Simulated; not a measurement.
`C[Si](Cl)(Cl)I` + `CSCF` → `F[Si](Cl)(Cl)I` + `CCSC`  (formal exchange of groups at the Si–C bond)

Isolated molecules relaxed with PBE0-D4/def2-TZVP; ΔE leaves out vibrations. CCSD(T)/CBS is the MP2 limit (def2-TZVPP, def2-QZVPP) plus CCSD(T) − MP2 in def2-TZVPP, frozen cores. Functionals use def2-TZVPP. B3LYP here is the variant with VWN-RPA as its local correlation; programs differ in this. HSE06 is defined as in plane-wave codes. Elements past krypton have def2 core potentials. For I outer-core shells are correlated without core-valence functions, which leaves a few kJ/mol of doubt a bond. One conformer a species, not always the lowest.

CCSD(T)/CBS gives -161.4 kJ/mol.

(1) Another level gave -156.0 kJ/mol. Which?
A. HSE06-D4/def2-TZVPP
B. B3LYP-D4/def2-TZVPP
C. r2SCAN0-D4/def2-TZVPP
D. CCSD/def2-TZVPP

Largest T1 diagnostic among the species: 0.011.

Results:

(1) C. r2SCAN0-D4 -156.0, CCSD/def2-TZVPP -161.1, HSE06-D4 -147.7, B3LYP-D4 -151.7 kJ/mol.

From r2SCAN to r2SCAN0 (25 % exact exchange), in def2-TZVPP and without D4, ΔE moves by −3.8 kJ/mol. Leaving LDA and LC-ωPBE aside and taking each functional with its dispersion term where it has one, the values, not all of them listed here, spread over 16.4 kJ/mol, from BHLYP-D4 to PBE-D4. LDA lies −3.8 kJ/mol from PBE without D4.

CCSD(T)/CBS has its own doubt, a few kJ/mol and more with outer-core shells, so smaller differences from it don't rank the levels.

Wall-clock times of runs on species here (5 to 12 atoms): PBE-D4/def2-TZVPP single point (4 runs), 1.7 to 3.2 s each; PBE0-D4/def2-TZVPP single point (4 runs), 3.1 to 6 s each; MP2/def2-QZVPP single point (4 runs), 12 to 25 s each; PBE0-D4/def2-TZVP vibrational analysis (4 runs), 89 s to 2.3 min each. They ran on 2 to 4 threads of various Arm Neoverse and Intel Xeon processors. The hosts were shared, so the times are rough. The program was a development build.
